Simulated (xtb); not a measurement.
xtb input (GFN2-xTB):

```bash
xtb mol.xyz --gfn 2 --sp --chrg -1 --uhf 0
```
mol.xyz:
```
1

Br     0.00000000     0.00000000     0.00000000
```

Output:

```
-----------------------------------------------------------
     |                   =====================                   |
     |                           x T B                           |
     |                   =====================                   |
     |                         S. Grimme                         |
     |          Mulliken Center for Theoretical Chemistry        |
     |                    University of Bonn                     |
      -----------------------------------------------------------

   xtb is free software: you can redistribute it and/or modify it under
   the terms of the GNU Lesser General Public License as published by
   the Free Software Foundation, either version 3 of the License, or
   (at your option) any later version.

   xtb is distributed in the hope that it will be useful,
   but WITHOUT ANY WARRANTY; without even the implied warranty of
   MERCHANTABILITY or FITNESS FOR A PARTICULAR PURPOSE.  See the
   GNU Lesser General Public License for more details.

   Cite this work as:
   * C. Bannwarth, E. Caldeweyher, S. Ehlert, A. Hansen, P. Pracht,
     J. Seibert, S. Spicher, S. Grimme, WIREs Comput. Mol. Sci., 2020, 11,
     e01493. DOI: 10.1002/wcms.1493

   for GFN2-xTB:
   * C. Bannwarth, S. Ehlert and S. Grimme., J. Chem. Theory Comput., 2019,
     15, 1652-1671. DOI: 10.1021/acs.jctc.8b01176
   for GFN1-xTB:
   * S. Grimme, C. Bannwarth, P. Shushkov, J. Chem. Theory Comput., 2017,
     13, 1989-2009. DOI: 10.1021/acs.jctc.7b00118
   for GFN0-xTB:
   * P. Pracht, E. Caldeweyher, S. Ehlert, S. Grimme, ChemRxiv, 2019, preprint.
     DOI: 10.26434/chemrxiv.8326202.v1
   for GFN-FF:
   * S. Spicher and S. Grimme, Angew. Chem. Int. Ed., 2020, 59, 15665-15673.
     DOI: 10.1002/anie.202004239

   for ALPB and GBSA implicit solvation:
   * S. Ehlert, M. Stahn, S. Spicher, S. Grimme, J. Chem. Theory Comput.,
     2021, 17, 4250-4261. DOI: 10.1021/acs.jctc.1c00471

   for ddCOSMO and CPCM-X implicit solvation:
   * M. Stahn, S. Ehlert, S. Grimme, J. Phys. Chem. A,
     2023, XX, XXXX-XXXX. DOI: 10.1021/acs.jpca.3c04382

   for DFT-D4:
   * E. Caldeweyher, C. Bannwarth and S. Grimme, J. Chem. Phys., 2017,
     147, 034112. DOI: 10.1063/1.4993215
   * E. Caldeweyher, S. Ehlert, A. Hansen, H. Neugebauer, S. Spicher,
     C. Bannwarth and S. Grimme, J. Chem. Phys., 2019, 150, 154122.
     DOI: 10.1063/1.5090222
   * E. Caldeweyher, J.-M. Mewes, S. Ehlert and S. Grimme, Phys. Chem. Chem. Phys.
     2020, 22, 8499-8512. DOI: 10.1039/D0CP00502A

   for sTDA-xTB:
   * S. Grimme and C. Bannwarth, J. Chem. Phys., 2016, 145, 054103.
     DOI: 10.1063/1.4959605

   in the mass-spec context:
   * V. Asgeirsson, C. Bauer and S. Grimme, Chem. Sci., 2017, 8, 4879.
[...]
  31     -4.3322312  0.000000E+00  0.481E-03   13.98      14.0  T
  32     -4.3322312  0.000000E+00  0.385E-03   13.98      14.0  T
  33     -4.3322312  0.000000E+00  0.308E-03   13.98      14.0  T
  34     -4.3322312  0.000000E+00  0.247E-03   13.98      14.0  T
  35     -4.3322312  0.000000E+00  0.197E-03   13.98      14.0  T
  36     -4.3322312  0.000000E+00  0.158E-03   13.98      14.0  T
  37     -4.3322312  0.000000E+00  0.126E-03   13.98      14.0  T
  38     -4.3322312  0.000000E+00  0.101E-03   13.98      14.0  T
  39     -4.3322312  0.000000E+00  0.808E-04   13.98      14.0  T
  40     -4.3322312  0.000000E+00  0.646E-04   13.98      14.0  T

   *** convergence criteria satisfied after 40 iterations ***

         #    Occupation            Energy/Eh            Energy/eV
      -------------------------------------------------------------
         1        2.0000           -0.5374708             -14.6253
         2        2.0000           -0.1304449              -3.5496
         3        2.0000           -0.1304449              -3.5496
         4        2.0000           -0.1304449              -3.5496 (HOMO)
         5                          0.3832287              10.4282 (LUMO)
         6                          0.3832287              10.4282
         7                          0.3832287              10.4282
         8                          0.3832287              10.4282
         9                          0.3832287              10.4282
      -------------------------------------------------------------
                  HL-Gap            0.5136737 Eh           13.9778 eV
             Fermi-level            0.1263919 Eh            3.4393 eV

 SCC (total)                   0 d,  0 h,  0 min,  0.001 sec
 SCC setup                      ...        0 min,  0.000 sec (  5.046%)
 Dispersion                     ...        0 min,  0.000 sec (  1.587%)
 classical contributions        ...        0 min,  0.000 sec (  0.322%)
 integral evaluation            ...        0 min,  0.000 sec ( 10.102%)
 iterations                     ...        0 min,  0.001 sec ( 75.929%)
 molecular gradient             ...        0 min,  0.000 sec (  3.388%)
 printout                       ...        0 min,  0.000 sec (  3.184%)

         :::::::::::::::::::::::::::::::::::::::::::::::::::::
         ::                     SUMMARY                     ::
         :::::::::::::::::::::::::::::::::::::::::::::::::::::
         :: total energy              -4.332231166472 Eh    ::
         :: gradient norm              0.000000000000 Eh/a0 ::
         :: HOMO-LUMO gap             13.977771968642 eV    ::
         ::.................................................::
         :: SCC energy                -4.332231166472 Eh    ::
         :: -> isotropic ES            0.176924827409 Eh    ::
         :: -> anisotropic ES          0.000000000000 Eh    ::
         :: -> anisotropic XC          0.000000000000 Eh    ::
         :: -> dispersion              0.000000000000 Eh    ::
         :: repulsion energy           0.000000000000 Eh    ::
         :: add. restraining           0.000000000000 Eh    ::
Note: The following floating-point exceptions are signalling: IEEE_UNDERFLOW_FLAG IEEE_DENORMAL
normal termination of xtb
         :: total charge              -1.000000000000 e     ::
         :::::::::::::::::::::::::::::::::::::::::::::::::::::

           -------------------------------------------------
          |                Property Printout                |
           -------------------------------------------------

    * Orbital Energies and Occupations

         #    Occupation            Energy/Eh            Energy/eV
      -------------------------------------------------------------
         1        2.0000           -0.5374708             -14.6253
         2        2.0000           -0.1304449              -3.5496
         3        2.0000           -0.1304449              -3.5496
         4        2.0000           -0.1304449              -3.5496 (HOMO)
         5                          0.3832287              10.4282 (LUMO)
         6                          0.3832287              10.4282
         7                          0.3832287              10.4282
         8                          0.3832287              10.4282
         9                          0.3832287              10.4282
      -------------------------------------------------------------
                  HL-Gap            0.5136737 Eh           13.9778 eV
             Fermi-level            0.1263919 Eh            3.4393 eV

     #   Z          covCN         q      C6AA      α(0)
     1  35 Br       0.000    -1.000   195.297    22.457

 Mol. C6AA /au·bohr⁶  :        195.297271
 Mol. C8AA /au·bohr⁸  :      12348.449238
 Mol. α(0) /au        :         22.457172

Wiberg/Mayer (AO) data.
largest (>0.10) Wiberg bond orders for each atom

 ---------------------------------------------------------------------------
     #   Z sym  total        # sym  WBO       # sym  WBO       # sym  WBO
 ---------------------------------------------------------------------------
     1  35 Br   0.000
 ---------------------------------------------------------------------------

molecular dipole:
                 x           y           z       tot (Debye)
 q only:        0.000       0.000       0.000
   full:        0.000       0.000       0.000       0.000
molecular quadrupole (traceless):
                xx          xy          yy          xz          yz          zz
 q only:        0.000       0.000       0.000       0.000       0.000       0.000
  q+dip:        0.000       0.000       0.000       0.000       0.000       0.000
   full:        0.000       0.000       0.000       0.000       0.000       0.000

           -------------------------------------------------
          | TOTAL ENERGY               -4.332231166472 Eh   |
          | GRADIENT NORM               0.000000000000 Eh/α |
          | HOMO-LUMO GAP              13.977771968642 eV   |
           -------------------------------------------------

------------------------------------------------------------------------
------------------------------------------------------------------------
 total:
 SCF:
```
